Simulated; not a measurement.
Program: an electronic-structure code.

Input:

```yaml
crystal:
  lattice:
    - [8.1, 0.0, 0.0]
    - [0.0, 8.1, 0.0]
    - [0.0, 0.0, 8.1]
  atoms:
    - { symbol: Al, position: [0.50084047, -0.00061436, 0.0006066] }
    - { symbol: Al, position: [0.75057221, 0.24906458, 0.00059393] }
    - { symbol: Al, position: [0.740827, 0.00922637, 0.25924784] }
    - { symbol: Al, position: [0.00923365, 0.00917474, -0.00916204] }
    - { symbol: Al, position: [0.25231157, 0.25233298, -0.00051008] }
    - { symbol: Al, position: [0.49767112, 0.49769175, -0.00051915] }
    - { symbol: Al, position: [0.7408103, 0.74074827, -0.00923039] }
    - { symbol: Al, position: [0.24899588, -0.00058831, 0.24940032] }
    - { symbol: Al, position: [0.49768032, 0.25230164, 0.25051097] }
    - { symbol: Al, position: [0.75057076, 0.50093691, 0.24938839] }
    - { symbol: Al, position: [0.49767115, 0.00051424, 0.50230376] }
    - { symbol: Al, position: [0.74947634, 0.25233392, 0.50232688] }
    - { symbol: Al, position: [0.75057549, -0.00060497, 0.75091086] }
    - { symbol: Al, position: [-0.00063453, 0.50091625, 0.00059319] }
    - { symbol: Al, position: [0.24898877, 0.75059199, 0.00058022] }
    - { symbol: Al, position: [-0.00063661, 0.24910312, 0.24938558] }
    - { symbol: Al, position: [0.25230486, 0.49767631, 0.25050016] }
    - { symbol: Al, position: [0.5008297, 0.75061866, 0.24937396] }
    - { symbol: Al, position: [-0.00063158, -0.00059802, 0.49906676] }
    - { symbol: Al, position: [0.24978632, 0.24981353, 0.49980414] }
    - { symbol: Al, position: [0.50015521, 0.5001823, 0.49981222] }
    - { symbol: Al, position: [0.7505675, 0.75060098, 0.49903898] }
    - { symbol: Al, position: [0.25230576, 0.00050736, 0.74766803] }
    - { symbol: Al, position: [0.50015221, 0.24982461, 0.75016953] }
    - { symbol: Al, position: [0.74947416, 0.49767442, 0.74766705] }
    - { symbol: Al, position: [0.00920488, 0.74084544, 0.25916742] }
    - { symbol: Al, position: [0.00049318, 0.49769331, 0.50230225] }
    - { symbol: Al, position: [0.2523106, 0.74949755, 0.50232497] }
    - { symbol: Al, position: [0.0004971, 0.25230104, 0.74769417] }
    - { symbol: Al, position: [0.24978844, 0.50018827, 0.75017849] }
    - { symbol: Al, position: [0.49768035, 0.74948455, 0.7476936] }
    - { symbol: Al, position: [-0.00063956, 0.75060999, 0.75087943] }
    - { symbol: H, position: [0.87415868, 0.87505084, 0.12474605] }
basis:
  ecutwfc: 420.0
kpoints:
  mp_grid: { grid: [3, 3, 3] }
hamiltonian:
  xc: pbesol
scf:
  occupations: { method: gaussian, width: 0.1 }
  lower_state_search: "off"
  max_iter: 58
neb:
  images: 7
  f_tol: 0.03
  initial_path: idpp
  max_iterations: 8
  final_atoms:
    - { symbol: Al, position: [0.49775522, 0.00063454, -0.00217764] }
    - { symbol: Al, position: [0.74941112, 0.25229081, -0.00217717] }
    - { symbol: Al, position: [0.74092028, 0.0091187, 0.24097874] }
    - { symbol: Al, position: [-0.00048059, -0.00046731, 0.00097355] }
    - { symbol: Al, position: [0.24989604, 0.24990969, 0.00022262] }
    - { symbol: Al, position: [0.50014035, 0.50015397, 0.00021927] }
    - { symbol: Al, position: [0.7505163, 0.75052949, 0.00096378] }
    - { symbol: Al, position: [0.24915512, -0.00047541, 0.25060458] }
    - { symbol: Al, position: [0.49775545, 0.25229104, 0.24947771] }
    - { symbol: Al, position: [0.75052072, 0.50089349, 0.25059746] }
    - { symbol: Al, position: [0.50090399, -0.00047802, 0.49958584] }
    - { symbol: Al, position: [0.75053415, 0.24915439, 0.49958211] }
    - { symbol: Al, position: [0.75053898, -0.00048659, 0.74922368] }
    - { symbol: Al, position: [0.00062191, 0.4977701, -0.00217429] }
    - { symbol: Al, position: [0.2522759, 0.74942367, -0.00217389] }
    - { symbol: Al, position: [-0.00048969, 0.24916948, 0.25060557] }
    - { symbol: Al, position: [0.25227606, 0.49777033, 0.24947882] }
    - { symbol: Al, position: [0.50087913, 0.75053487, 0.25059841] }
    - { symbol: Al, position: [0.0091858, 0.00919572, 0.50924266] }
    - { symbol: Al, position: [0.25230659, 0.25231822, 0.50069904] }
    - { symbol: Al, position: [0.49773962, 0.49775115, 0.50069518] }
    - { symbol: Al, position: [0.74087748, 0.7408875, 0.50920837] }
    - { symbol: Al, position: [0.25230628, 0.00064352, 0.75237431] }
    - { symbol: Al, position: [0.50014935, 0.24990407, 0.74996947] }
    - { symbol: Al, position: [0.74940599, 0.49775193, 0.75236249] }
    - { symbol: Al, position: [0.00909983, 0.74093927, 0.24098772] }
    - { symbol: Al, position: [-0.00048941, 0.5009157, 0.49958774] }
    - { symbol: Al, position: [0.24914268, 0.75054542, 0.49958405] }
    - { symbol: Al, position: [0.000632, 0.25231792, 0.75237433] }
    - { symbol: Al, position: [0.24989144, 0.50016194, 0.74997049] }
    - { symbol: Al, position: [0.49774033, 0.74941743, 0.75236256] }
    - { symbol: Al, position: [-0.00049893, 0.75055124, 0.74922635] }
    - { symbol: H, position: [0.87504782, 0.87507565, 0.37521537] }
  order_check: true
  optimiser: cg
```

Run as:

```bash
$ dft run input.yaml --threads 4 --pin off --max-ram 10240MiB --backend cpu --events-out ev --progress --plain --runs-dir out
```

What does the program answer?

The input was rejected before any iteration.

```
Error: YAML parse error: error: line 90 column 14: unknown variant `cg`, expected one of quadratic_models, fire, lbfgs
  --> <input>:90:14
   |
88 |     - { symbol: H, position: [0.87504782, 0.87507565, 0.37521537] }
89 |   order_check: true
90 |   optimiser: cg
   |              ^ unknown variant `cg`, expected one of quadratic_models, fire, lbfgs
91 | checkpoint: { write: ck, compress: false, write_wavefunctions: false, write_ev…
```

The PBEsol path search behind this (33 atoms in its input) lasted 0.02 s of wall time on 4 threads of Intel Xeon 6975P-C (Granite Rapids). The host was shared, and the program was a development build.
